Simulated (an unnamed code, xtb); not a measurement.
PBE against PBE0 for C2H6Cl2Si (SMILES ClC[SiH2]CCl), multiplicity 1. Each level is taken at its own relaxed geometries (xtb for GFN2-xTB; the unnamed code for the rest; where no basis is named, def2-TZVP; DFT functionals carry a dispersion term only where D3 is named).

The structure compared is the lowest at PBE0 among those that both levels reach and that pass the checks made (modes over 15 cm⁻¹, clear bonding, no singlet with degenerate open orbitals and, where defined, T1 under 0.022 for singlets or 0.03 for open shells and <S²> within 0.1 of the pure value). Its geometry at PBE0:

```xyz
11

Cl    -1.0269    -2.2133     0.5304
C     -1.3234    -0.7193    -0.4051
Si     0.3120     0.1427    -0.7548
C      1.1330     0.6321     0.8657
Cl     0.0861     1.7827     1.7462
H     -1.9890    -0.0893     0.1855
H     -1.8378    -1.0036    -1.3233
H      1.2070    -0.7844    -1.4960
H      0.0580     1.3632    -1.5648
H      2.0940     1.1209     0.7035
H      1.2873    -0.2319     1.5126
```
Charge 0, spin multiplicity 1.

| quantity | GFN2-xTB | PBE | PBE0 | PBE − PBE0 |
|---|---|---|---|---|
| ClC[SiH2]CCl (C1) above ClC[SiH2]CCl (C2) [another conformation, C–Si–C–Cl torsions 59/179° against 62°] (kcal/mol) | -0.1 | 0.7 | 0.7 | 0.0 |
| ClC[SiH2]CCl (Cs) above ClC[SiH2]CCl (C2) [another conformation or arrangement] (kcal/mol) | 1.5 | 2.6 | 2.7 | -0.1 |
| ClC[SiH2]CCl (C2v) above ClC[SiH2]CCl (C2) [another conformation, C–Si–C–Cl torsions 180° against 62°] (kcal/mol) | 0.2 | 1.3 | 1.4 | -0.1 |
| mean Cl–C bond (Å) | 1.788 | 1.806 | 1.787 | +0.019 |
| mean C–H bond (Å) | 1.087 | 1.098 | 1.090 | +0.007 |
| mean C–Si bond (Å) | 1.910 | 1.893 | 1.881 | +0.011 |
| mean Si–H bond (Å) | 1.463 | 1.496 | 1.487 | +0.010 |
| highest mode (cm⁻¹) | 3008 | 3069 | 3156 | -87 |
| harmonic zero-point energy (kcal/mol) | 44.83 | 44.99 | 46.50 | -1.52 |

Energy differences are electronic, without zero-point terms. The ab initio and DFT runs are restricted. Only some starts were tried; other isomers or loose complexes may lie lower. Modes are matched by rank, not by symmetry. 

PBE0 is itself an approximate functional, so these are differences between two approximations. Differences are taken before rounding.
Bonds are judged by distance (1.2 times the sum of covalent radii, 1.32 for bridging hydrogen, 1.5 where pieces are held stiffly; atoms across a flat four-ring of two O, N, S or halogen bridges, and doubly bridged s-block atoms, are not joined).
